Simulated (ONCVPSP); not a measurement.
**Plane-wave convergence, ONCV potential for selenium (Se)**

ONCVPSP 4.0.1 input, shortened (lines: element, Z, core and valence counts, functional; n l f; lmax; l rc ep ncon nbas qcut; lloc lpopt rc5 dvloc0; l nproj debl; icmod fcfact rcfact), LDA (Perdew-Wang 92), fully relativistic:

```
  Se 34.00    6    2  -001012      upf
    1    0    2.00
    2    0    2.00
    2    1    6.00
    3    0    2.00
    3    1    6.00
    3    2   10.00
    4    0    1.75
    4    1    4.25
    2
    0    1.55    0.00    4    7    4.30
    1    1.35    0.00    4    8    7.30
    2    1.35    0.04    4    7    6.60
    1    5    1.35    0.00
    0    3    3.40
    1    0    1.50
    2    2    3.50
    3    1.50    1.20
```

Open shells are filled in proportion to 2j + 1.

For each optimised wave give the share of its norm inside rc, the residual kinetic energy above qcut (Ha) and the cutoffs (Ha) for errors of 10, 1, 0.1 and 0.01 mHa per electron.

```
               wave  norm inside rc  residual KE  10 mHa  1 mHa  0.1 mHa     0.01 mHa
                 4s           0.403      4.1e-03     7.9   19.5     44.5         52.5
      s projector 2           0.091      1.6e-02     9.8   22.1     46.9         74.0
      s projector 3           0.073      2.2e-01    22.8   78.7     95.5        106.2
           4p j=3/2           0.129      3.8e-04     3.1   21.9     89.4        116.7
           4p j=1/2           0.140      2.9e-04     3.2   19.7     69.0        114.8
d projector 1 j=5/2           0.000      3.2e-04     0.3   13.2     46.8         90.3
d projector 2 j=5/2           0.103      2.0e-01   109.5  129.9    170.8  not reached
d projector 1 j=3/2           0.000      3.1e-04     0.3   12.7     45.9         90.1
d projector 2 j=3/2           0.103      2.0e-01   109.5  129.9    170.7  not reached
```

The occupied waves need 22 Ha and 89 Ha for 1 and 0.1 mHa. Rows with under 1 % of the norm inside rc give no meaningful cutoff. The cutoffs count occupied waves only; projector 2 of the d channel, the hardest unoccupied one, needs 130 Ha at the loose tolerance. Note: ghosts flagged at negative energy: d5/2 at -76.7 eV, d3/2 at -76.5 eV; GHOST(+) flagged for s at 301.1 eV. A true bound ghost makes a file unfit for plane-wave use.

Timing: the ONCVPSP run behind this took 7.8 s of wall time on one thread (processor not recorded).
